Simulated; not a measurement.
Someone proposes this structure and relaxes it. Ti(OH)4 (intended: bonds 4 H–O, 4 O–Ti), flat 2D drawing taken as the geometry.

```xyz
9

Ti     0.0004     0.2618     0.0000
O      1.2258     1.4872     0.0000
H      2.1518     1.2390     0.0000
O     -1.2250    -0.9636     0.0000
H     -0.9760    -1.8927     0.0000
O     -1.2250     1.4872     0.0000
H     -2.1547     1.2380     0.0000
O      1.2258    -0.9636     0.0000
H      0.9768    -1.8931     0.0000
```
Charge 0, spin multiplicity 3.

### Question
Describe the outcome of relaxing it with PBE0/def2-TZVP, unrestricted.

### Answer
After 11 energy evaluations the energy has fallen by 61.6 kcal/mol and the intended bonds are there. The end point (C2v): saddle of order 2, 368i, 186i cm⁻¹. The lowest imaginary mode moves mainly H5, H9. The symmetry of the start probably held the run here.
Followed downhill from there, the structure relaxes by a further 12.2 kcal/mol and now the bonds are those of the previous point (now against before: sorted bond angles differing by up to 45°). The end point (C2): first-order saddle, 93i cm⁻¹. The lowest imaginary mode moves mainly H3, H7.
Displaced along the imaginary mode, the structure relaxes by a further 0.03 kcal/mol and now the bonds are those of the previous point (now against before: sorted bond angles differing by up to 14°). The end point (C1): minimum.

Final geometry:
Bonds (Å): Ti1–O2 1.807, Ti1–O4 2.017, Ti1–O6 1.799, Ti1–O8 2.020, O2–H3 0.953, O4–H5 0.964, O6–H7 0.952, O8–H9 0.964; angles (°): O2–Ti1–O4 111.4, O2–Ti1–O6 124.0, O2–Ti1–O8 114.2, O4–Ti1–O6 115.2, O4–Ti1–O8 63.8, O6–Ti1–O8 113.1, Ti1–O2–H3 155.0, Ti1–O4–H5 116.2, Ti1–O6–H7 166.2, Ti1–O8–H9 116.8.

At the end point <S²> = 2.01. The multiplicity was held at 3; other spin states were not computed. Ti(OH)4 is a d⁰ compound with a closed-shell singlet ground state, so this triplet is an excited state (oxygen-to-titanium charge transfer), and the geometry above, with its two long Ti–O bonds and narrow O4–Ti1–O8 angle, is not the near-tetrahedral ground-state structure. Bonds are judged by distance (1.2 times the sum of covalent radii, 1.32 for bridging hydrogen, 1.5 where pieces are held stiffly; atoms across a flat four-ring of two O, N, S or halogen bridges, and doubly bridged s-block atoms, are not joined).
